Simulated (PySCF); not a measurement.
C2H6BF3O, charge -1, doublet, at the geometry of the source list (a state made from the parent by changing its charge; the spin is typed, not shown lowest) (in this run its highest filled SCF level lies above zero, so its values depend strongly on the basis, on diffuse functions most of all). Base run: PySCF with HF/3-21G.

Geometry (Å):
```xyz
13

B     -0.8449    -0.5693     1.1951
F     -0.1264     0.2290     2.0115
F     -0.5943    -1.8764     1.3296
F     -2.1321    -0.2254     1.0798
C      1.1139    -0.6805    -0.5494
O     -0.2159    -0.2041    -0.3692
C     -0.3468     1.1818    -0.6698
H      1.8081    -0.1681     0.1221
H      1.1074    -1.7447    -0.3230
H      1.4088    -0.5209    -1.5883
H     -0.1049     1.3404    -1.7224
H      0.3100     1.7840    -0.0364
H     -1.3829     1.4543    -0.4796
```
Charge -1, spin multiplicity 2.
Orbitals are unrestricted.
All else is at PySCF's defaults.

Each row names what was changed in the base input (with any setting that the change needs).

```tsv
change	E (Eh)	HOMO (eV)	<S^2>	core-seconds (rough)
base	-474.51892	5.32	0.757	2
functional = tpssh	-476.86375	6.81	0.752	40
functional = wb97x	-476.74582	4.68	0.753	40
functional = mn15	-475.91257	5.97	0.751	40
functional = pbe	-476.33932	6.97	0.751	20
functional = revpbe	-476.67876	7.05	0.751	20
functional = b97-1	-476.72265	6.62	0.752	20
functional = x3lyp	-476.69729	6.52	0.751	20
functional = r2scan	-476.63604	6.95	0.752	40
functional = pbe; dispersion = d4	-476.34951	6.97	0.751	20
functional = lda,vwn	-473.44306	6.81	0.750	9
functional = b3lyp5	-476.64700	6.61	0.751	20
functional = mn12l	-476.31647	7.16	0.751	30
```

Absolute energies of different levels of theory aren't comparable as measures of quality.

Open shells are given as the SCF converged; they aren't shown to be the lowest states, and a large step between rows can be another state.
